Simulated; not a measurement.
Question: Coherent X-ray form factor from a spherical all-electron density. Method: Dirac Kohn-Sham, LB94 model potential, spin-unpolarised, spherical densities, finite nucleus; Fermi nuclear charge, rms radius of each element as measured or else 0.836 A^(1/3) + 0.57 fm; computed with a radial shooting solver on a logarithmic mesh with Libxc functionals.

sin(theta)/lambda (1/angstrom)  f0 (electrons)
0.05                                    61.925
0.1                                     61.700
0.15                                    61.328
0.2                                     60.814
0.25                                    60.163
0.3                                     59.383
0.4                                     57.468
0.5                                     55.152
0.6                                     52.524
0.8                                     46.712
1                                       40.736
1.25                                    33.828
1.5                                     28.060
2                                       20.248

The species is in the configuration that NIST lists as its ground one. Which atom or ion scatters so?

Answer: The mendelevium ion Md39+, [Kr] 4d10 4f14 5s2. Extrapolating in s^2 from the first two rows gives f0(0) = 62.0, near the electron count 62; among species with that count, the fall with angle is slower the higher Z, and the table is that of Z = 101; from so few rows the species is fixed only to a neighbour or two.

The run behind this took 0.13 s on one thread (processor not recorded).
